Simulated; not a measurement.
# Ligand exchange: C3H6O + GaH(CH3)(NH2) → C3H7NO + GaH2(CH3)

Species: C3H6O (propylene oxide) `CC1CO1`, singlet; GaH(CH3)(NH2), singlet; C3H7NO `NCC1CO1`, singlet; GaH2(CH3), singlet. The partners trade H for NH2: C–H and Ga–NH2 bonds give way to C–NH2 and Ga–H.

Shapes, held fixed at every level: PBE0-D4/def2-TZVP. Flexible molecules stand in one conformer, not always the lowest. Programs: an electronic-structure code. Electronic energies: no zero-point or thermal term.

```json
{"level": "HF/def2-TZVPP", "kind": "Hartree–Fock", "ΔE (kJ/mol)": "+126.2", "less CCSD(T)/def2-TZVPP": "-8.7", "core time (sum over the molecules)": "–"}
{"level": "r2SCAN-D4/def2-TZVPP", "kind": "meta-GGA", "ΔE (kJ/mol)": "+135.1", "less CCSD(T)/def2-TZVPP": "+0.2", "core time (sum over the molecules)": "1.9 min"}
{"level": "B3LYP-D4/def2-TZVPP", "kind": "global hybrid", "ΔE (kJ/mol)": "+131.9", "less CCSD(T)/def2-TZVPP": "-3.0", "core time (sum over the molecules)": "79 s"}
{"level": "PBE0-D4/def2-TZVPP", "kind": "global hybrid", "ΔE (kJ/mol)": "+127.6", "less CCSD(T)/def2-TZVPP": "-7.3", "core time (sum over the molecules)": "61 s"}
{"level": "wB97M-V/def2-TZVPP", "kind": "range-separated hybrid", "ΔE (kJ/mol)": "+129.6", "less CCSD(T)/def2-TZVPP": "-5.3", "core time (sum over the molecules)": "2.7 min"}
{"level": "B2PLYP/def2-TZVPP", "kind": "double hybrid", "ΔE (kJ/mol)": "+136.7", "less CCSD(T)/def2-TZVPP": "+1.8", "core time (sum over the molecules)": "86 s"}
{"level": "MP2/def2-TZVPP", "kind": "perturbation theory", "ΔE (kJ/mol)": "+141.7", "less CCSD(T)/def2-TZVPP": "+6.8", "core time (sum over the molecules)": "–"}
{"level": "CCSD(T)/def2-TZVPP", "kind": "coupled cluster or CI", "ΔE (kJ/mol)": "+134.9", "less CCSD(T)/def2-TZVPP": "0.0", "core time (sum over the molecules)": "22 min"}
```

The highest level, CCSD(T)/def2-TZVPP, gives ΔE = +134.9 kJ/mol; the levels span +126.2 to +141.7. The column of differences is taken from that level and isn't an error. No measured value is set beside it here. Relativity is left out for Ga unless named. Correlated rows may include outer-core shells of Ga, which these sets cover unevenly. Core time is wall time times threads, on shared x86 and Arm servers, and rough.

Run times: 26 timed runs behind this (inputs of 7 to 12 atoms) needed 0.95 s to 3.2 min of wall time each (median 6 s), on 2 to 4 threads of AMD EPYC 9R45 (where recorded). Of these: PBE0-D4/def2-TZVPP single point (4 runs, 7 to 12 atoms), 0.95 to 4.4 s each on 2 to 4 threads; r2SCAN-D4/def2-TZVPP single point (4 runs, 7 to 12 atoms), 1.6 to 8.5 s each on 2 to 4 threads; wB97M-V/def2-TZVPP single point (4 runs, 7 to 12 atoms), 3.4 to 19 s each on 2 to 4 threads; PBE0-D4/def2-TZVP vibrational analysis (2 runs, 9 to 10 atoms), 2.1 to 3.2 min each on 2 threads. This isn't a like-for-like benchmark. Some hosts were shared, so the times are rough. The program was a development build.
